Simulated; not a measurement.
Results of a calculation; reference values are marked as such.
Pa XXIX, 63 electrons, occupied as [Kr] 4d10 4f14 5s2 5p1. Code: a radial shooting solver on a logarithmic mesh with Libxc functionals. Model: scalar-relativistic Kohn-Sham, PBE, spin-polarised, spherical densities, finite nucleus; open shells are filled with parallel spins first (spin-orbit coupling, left out, can overturn this in heavy ions); Fermi nuclear charge, rms radius 5.6995 fm.

Normalised radial functions P(r) = r R(r), r in bohr:

r,4d down,5p up
0.0007179,0.0000,0.0035
0.001063,0.0001,0.0065
0.001572,0.0002,0.0121
0.002327,0.0005,0.0226
0.003444,0.0015,0.0418
0.005097,0.0041,0.0759
0.007543,0.0113,0.1336
0.01116,0.0307,0.2232
0.01652,0.0797,0.3414
0.02465,0.1970,0.4487
0.03648,0.4295,0.4296
0.05398,0.7933,0.1393
0.07989,1.1184,-0.3878
0.1182,0.9236,-0.6277
0.175,-0.1957,0.0413
0.259,-1.5748,0.8930
0.3832,-1.7832,0.2076
0.5672,-0.8604,-1.2924
0.8394,-0.1582,-1.2001
1.252,-0.0070,-0.2664
1.853,0.0000,-0.0113

4d down: eigenvalue -1415.2 eV, 1 radial node at r = 0.166 bohr, <r> = 0.358 bohr, 90 % of the charge inside 0.527 bohr. 5p up: eigenvalue -840.75 eV, 3 radial nodes at r = 0.0604, 0.172, 0.403 bohr, <r> = 0.682 bohr, 90 % of the charge inside 0.953 bohr.

The calculation behind this took 0.25 s on one thread (processor not recorded).
